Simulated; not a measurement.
`O[Si](F)([AlH2])CCl` + HBr → `ClCBr` + `O[SiH](F)[AlH2]` at 600 K and 1 bar (substitution at a C–Si bond).

Program: an electronic-structure code. Geometries: PBE0-D4/def2-TZVP. ΔE: electronic, gas phase. CCSD(T)/CBS is the MP2 limit (def2-TZVPP, def2-QZVPP) plus CCSD(T) − MP2 in def2-TZVPP, frozen cores. For Br outer-core shells are correlated without core-valence functions, which leaves a few kJ/mol of doubt a bond. Scalar relativity is left out up to krypton. One conformer a species, not always the lowest. Close contacts that the SMILES don't draw, and that count in the energies: Cl···Al 2.57 Å in `O[Si](F)([AlH2])CCl`.

```
              species  CCSD(T)/CBS energy (Eh)  H − E (kJ/mol)  S (J/(mol·K))
`O[Si](F)([AlH2])CCl`              -1207.01358           235.7          515.1
                  HBr              -2573.91920            33.5          219.1
              `ClCBr`              -3072.34323           107.3          331.1
    `O[SiH](F)[AlH2]`               -708.55508           161.1          430.3
```

H − E and S are ideal-gas, rigid-rotor, harmonic terms from PBE0-D4/def2-TZVP, for one conformer and one mirror image of each species. 1 Eh = 2625.50 kJ/mol, R = 8.31446 J/(mol·K).

Problem. By hand: ΔE, ΔH, ΔS and ΔG.

Solution. ΔE = (-3072.34323) + (-708.55508) − (-1207.01358) − (-2573.91920) = 0.03447 Eh = 90.5 kJ/mol. Δ(H − E) = 107.3 + 161.1 − 235.7 − 33.5 = -0.8, so ΔH = 89.7 kJ/mol. ΔS = 331.1 + 430.3 − 515.1 − 219.1 = 27.2 J/(mol·K). ΔG = 89.7 − 600 × (27.2)/1000 = 73.4 kJ/mol.

Problem. By hand: the equilibrium constant, and the temperature at which ΔG would vanish if ΔH and ΔS stayed fixed.

Solution. log₁₀ K = −ΔG/(RT ln 10) = -6.4. ΔG = 0 at ΔH/ΔS = 3298 K, far beyond where these terms or the molecules hold.

ΔH outweighs TΔS. A doubt of 5 kJ/mol in ΔE shifts log₁₀ K by 0.4 here. Other conformers and mirror images would add mixing entropy, several J/(mol·K) or more a flexible species. Modes under 60 cm⁻¹, often nearly free rotors, make the harmonic entropy too high. These are equilibria of isolated gas molecules and say nothing of rates. Largest T1 diagnostic: 0.012 (customary marks: 0.02 for closed shells, 0.045 for open ones).

Wall-clock times of runs on species here (2 to 11 atoms): PBE0-D4/def2-TZVPP single point (4 runs), 0.5 to 6 s each on 2 to 4 threads; CCSD(T)/def2-QZVPP single point, 6.5 s on 2 threads; MP2/def2-QZVPP single point (3 runs), 4.7 to 38 s each on 2 to 4 threads; PBE0-D4/def2-TZVP relaxation (4 runs), 2.5 to 56 s each on 2 to 4 threads; CCSD(T)/def2-TZVPP single point (4 runs), 0.89 s to 7 min each on 2 to 4 threads; PBE0-D4/def2-TZVP vibrational analysis (4 runs), 3.5 s to 4.8 min each on 2 to 4 threads. They ran on various AMD EPYC and Arm Neoverse processors (where recorded). Some hosts were shared, and the program was a development build.
